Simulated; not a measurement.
`N[SiH2][CH2][GeH3]` → `[CH2][GeH3]`• + `N[SiH2]`•  (homolysis of the C–Si bond)

Computed with an electronic-structure code on PBE0-D4/def2-TZVP structures; ΔE is electronic, products minus reactants. CBS: MP2 limit from def2 TZ/QZ plus the TZ coupled-cluster correction, frozen cores. Functionals use def2-TZVPP. B3LYP here is the variant with VWN-RPA as its local correlation; programs differ in this. Open shells (•) are unrestricted, without spin–orbit coupling. For Ge outer-core shells are correlated without core-valence functions, which leaves a few kJ/mol of doubt a bond. Scalar relativity is left out up to krypton. One conformer a species, not always the lowest.

Problem. What is ΔE at CCSD(T)/CBS? (Best estimate.)

Solution. The program gave: +395.0 kJ/mol.

Problem. What do these levels give: r2SCAN-D4, PBE0-D4, ωB97X-V, ωB97M-V, B2PLYP, PBE, r2SCAN, B3LYP, SCS-MP2/def2-TZVPP, MP2/def2-QZVPP, HF/CBS(def2), CCSD/CBS(def2)? (An estimate is asked.)

Solution. Computed: r2SCAN-D4 356.6, PBE0-D4 374.8, ωB97X-V 390.3, ωB97M-V 395.2, B2PLYP 369.1, PBE 359.2, r2SCAN 353.4, B3LYP 349.2, SCS-MP2/def2-TZVPP 395.3, MP2/def2-QZVPP 408.8, HF/CBS(def2) 272.3, CCSD/CBS(def2) 385.8 kJ/mol.

Largest T1 diagnostic among the species: 0.015.

In def2-TZVPP, CCSD(T) changes the Hartree–Fock value by +110.1 kJ/mol (the triples alone add +9.3 kJ/mol) and MP2 changes it by +129.0 kJ/mol; breaking electron pairs costs correlation energy, which Hartree–Fock lacks. From PBE to PBE0 (25 % exact exchange), in def2-TZVPP and without D4, ΔE moves by +5.5 kJ/mol.

Wall-clock times of runs on species here (6 to 13 atoms): PBE0-D4/def2-TZVPP single point (3 runs), 1.4 to 3.4 s each; wB97X-V/def2-TZVPP single point (3 runs), 4.4 to 9 s each; PBE0-D4/def2-TZVP relaxation (3 runs), 9 to 55 s each; CCSD(T)/def2-TZVPP single point (3 runs), 11 s to 3.9 min each. They ran on 2 to 4 threads of Arm Neoverse V2 (where recorded). Some hosts were shared with other jobs. The program was a development build.
